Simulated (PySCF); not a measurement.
CI3, SMILES I[C+](I)I, charge +1.

Coordinates come from a PBE0-D3(BJ)/def2-SVP optimisation. The def2 effective core potentials stand for the cores of I; spin–orbit coupling is left out.

Two levels are set side by side: PBE/def2-TZVP (PySCF) and B3LYP/def2-TZVP (PySCF). Same geometry, gas phase. Differences are taken from unrounded values.

```json
[
 {"quantity": "orbital gap (eV)", "PBE": "1.61"},
 {"quantity": "highest occupied level (eV)", "PBE": "-11.18"},
 {"quantity": "lowest empty level (eV)", "PBE": "-9.57"},
 {"quantity": "mean polarisability (bohr³)", "PBE": "108.6"}
]
```

These are the PBE values. What does B3LYP give? (The exact figures need the calculation; the answer reports its results.)


```tsv
quantity	B3LYP	PBE minus B3LYP
orbital gap (eV)	2.97	-1.36
highest occupied level (eV)	-12.08	0.90
lowest empty level (eV)	-9.10	-0.47
mean polarisability (bohr³)	106.7	1.9
```

PBE's occupied levels lie high since its potential decays too fast outside the molecule; exact exchange lowers them and widens the gap. Differences between two approximate levels are no errors against the true value.

Rough cost on one machine, each run with all the roots and properties that it gave: B3LYP against PBE within a factor of 2.
